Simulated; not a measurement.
Consider the formal exchange of groups at a Ge–Ga bond: `[BH2][GaH][GeH2][CH3]` + `O=CO` → `[CH3][GeH2][C](=O)O` + `[BH2][GaH2]`.

Program: an electronic-structure code. Geometries: PBE0-D4/def2-TZVP. ΔE: electronic, gas phase. CCSD(T)/CBS adds triple-zeta CCSD(T) − MP2 to the extrapolated MP2 energy (def2 sets, frozen cores). This one scheme is used for every species. For Ga, Ge outer-core shells are correlated without core-valence functions, which leaves a few kJ/mol of doubt a bond. Scalar relativity is left out up to krypton. One conformer a species, not always the lowest.

| species | CCSD(T)/CBS(def2) energy (Eh) |
| --- | --- |
| `[BH2][GaH][GeH2][CH3]` | -4067.67416 |
| `O=CO` | -189.60296 |
| `[CH3][GeH2][C](=O)O` | -2306.18156 |
| `[BH2][GaH2]` | -1951.07352 |

(1) Work out ΔE.

Largest T1 diagnostic among the species: 0.016.

Results:

(1) ΔE = (-2306.18156) + (-1951.07352) − (-4067.67416) − (-189.60296) = 0.02204 Eh = +13.8 kcal/mol.

Wall-clock times of runs on species here: PBE0-D4/def2-TZVP vibrational analysis (3 runs), 33 s to 1.8 min each. They ran on 2 threads of various AMD EPYC and Arm Neoverse processors, plus one NVIDIA H100 GPU for one of the runs. Shared hosts and GPUs; development build.
